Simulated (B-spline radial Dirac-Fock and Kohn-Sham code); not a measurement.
# How the binding energies of Pa²³⁺ add up

System: protactinium as Pa²³⁺, [Xe] 4f14; nuclear rms radius 5.6995 fm (A = 231).

Level of theory: Dirac-Fock ΔSCF + Breit + QED; a B-spline atomic structure program. Electron correlation is not included. Energies are counted from the vacuum level.

All terms are in eV, carry their sign (relaxation lowers the binding energy) and add up to the binding energy; ⟨r⟩ is the mean radius of the orbital in the initial state.

```
subshell  −ε (Koopmans)  relaxation    Gaunt  retardation  self-energy  vacuum polarisation  binding energy  ⟨r⟩ (bohr)
      1s       113965.6      -91.07  -511.83        49.45      -326.50                80.28        113165.9       0.014
      2s        21831.4      -49.96   -61.93         4.79       -52.96                12.52         21683.9       0.057
   2p1/2        21036.8      -55.60  -104.31        10.04        -4.33                 1.39         20884.0       0.047
   2p3/2        17406.3      -49.84   -66.57        15.70        -4.81                -0.38         17300.3       0.057
      3s         5974.8      -23.95   -12.37         0.97       -12.46                 2.92          5929.9       0.149
   3p1/2         5615.3      -25.44   -20.81         1.68        -1.33                 0.36          5569.8       0.141
   3p3/2         4771.0      -22.39   -12.87         3.20        -1.27                -0.12          4737.5       0.158
   3d3/2         4203.0      -25.86    -9.44         0.94         0.81                -0.13          4169.3       0.137
   3d5/2         4031.9      -24.84    -6.67         1.02         0.37                -0.12          4001.6       0.142
      4s         1945.1       -6.69    -3.02         0.26        -3.32                 0.78          1933.2       0.324
   4p1/2         1782.0       -6.83    -5.06         0.41        -0.29                 0.09          1770.4       0.323
   4p3/2         1558.6       -5.47    -2.91         0.80        -0.28                -0.04          1550.7       0.357
   4d3/2         1296.4       -5.80    -1.74         0.16         0.24                -0.04          1289.2       0.354
   4d5/2         1254.6       -5.40    -1.08         0.19         0.13                -0.04          1248.4       0.364
   4f5/2          912.3       -6.12    -0.15        -0.05         0.21                -0.03           906.2       0.351
   4f7/2          901.6       -5.89     0.15        -0.04         0.17                -0.03           895.9       0.356
      5s          809.1       -0.76    -0.87         0.08        -0.92                 0.22           806.8       0.652
   5p1/2          736.7       -0.78    -1.35         0.11        -0.07                 0.02           734.7       0.669
   5p3/2          675.1       -0.59    -0.79         0.23        -0.06                -0.01           673.8       0.726
```

For the deepest level, K (1s), the Breit terms make up -0.409 % of the binding energy, QED -0.218 % and orbital relaxation -0.080 %.

Spin-orbit splittings: 2p 3583.6 eV, 3p 832.2 eV, 3d 167.7 eV, 4p 219.7 eV, 4d 40.85 eV, 4f 10.30 eV, 5p 60.84 eV.

Going to the tabulated ground configuration of the next ion removes an electron from O3 (5p3/2), computed at 673.8 eV. NIST lists 690 ± 40 eV as the ionisation energy of this species (theoretical), +16.16 eV from the computed value, within the stated uncertainty.
